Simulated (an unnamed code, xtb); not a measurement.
One start relaxed at several levels (xtb for GFN2-xTB, else the unnamed code in def2-TZVP; the unnamed code runs restricted): C4H6S (intended: SMILES CC1=C[C@H]1S), force-field geometry of the drawing.

```xyz
11

C     -0.0849     0.8131    -1.6215
C     -0.2189     0.2475    -0.2506
C     -1.0278    -0.3464     0.7996
C      0.3386    -0.1086     0.9816
S      1.3379    -1.6200     0.8893
H      0.6417     0.2076    -2.2013
H      0.2757     1.8602    -1.5555
H     -1.0713     0.7927    -2.1287
H     -1.9821    -0.7067     1.1670
H      0.6047     0.7324     1.6545
H      1.1865    -1.8718     2.2658
```
Charge 0, spin multiplicity 1.

Bonds are judged by distance (1.2 times the sum of covalent radii, 1.32 for bridging hydrogen, 1.5 where pieces are held stiffly; atoms across a flat four-ring of two O, N, S or halogen bridges, and doubly bridged s-block atoms, are not joined).

| level | first stationary point | lowering from it (kcal/mol) | final structure | point group | C–C bonds (Å) | C–S bonds (Å) | C–H bonds (Å) | lowest mode (cm⁻¹) | rough cost (core-s, shared machine) |
|---|---|---|---|---|---|---|---|---|---|
| GFN2-xTB | minimum | 0.0 | same bonds | C1 | 1.304 to 1.491 | 1.829 | 1.061 to 1.090 | 104 | - |
| PBE-D3(BJ) | minimum | 0.0 | same bonds | C1 | ? | ? | ? | ? | 400 |

Question: Estimate the withheld PBE-D3(BJ) entries.

Answer: 
- PBE-D3(BJ), C–C bonds (Å): 1.303 to 1.499
- PBE-D3(BJ), C–S bonds (Å): 1.831
- PBE-D3(BJ), C–H bonds (Å): 1.084 to 1.102
- PBE-D3(BJ), lowest mode (cm⁻¹): 127

GFN2-xTB: Another start of this set ends 18.3 kcal/mol lower at this level (C=C/C=C/S; Cs).
PBE-D3(BJ): Another start of this set ends 25.2 kcal/mol lower at this level (C=C/C=C/S; C1).
